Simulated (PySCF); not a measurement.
Constitutional and geometric isomers with formula CH6N2Si. Gas-phase values, no solvent. One relaxed conformer stands for each flexible species; it need not be the lowest. Strings in code marks are SMILES.

Method: B3LYP-D3(BJ)/def2-TZVP // PBE0-D4/def2-TZVP run with PySCF. B3LYP has the VWN-RPA correlation part, as in Gaussian. Delta-SCF ions had no search for a lower state. Excitations are Tamm–Dancoff values on a coarser integration grid. The basis has no diffuse functions, so Rydberg states are missing or too high.

| species | S1 excitation (TDA) (eV) | vertical ionisation energy (Delta-SCF) (eV) | S1 oscillator strength |
|---|---|---|---|
| `N/C=[SiH]\N` | 4.08 | 6.98 | 0.112 |
| `C=N[SiH2]N` | 4.09 | 9.05 | 0.000 |
| `C1N[SiH2]N1` | ? | 8.60 | ? |

What belongs in the gaps?


- `C1N[SiH2]N1`, S1 excitation (TDA) (eV): 4.96
- `C1N[SiH2]N1`, S1 oscillator strength: 0.001
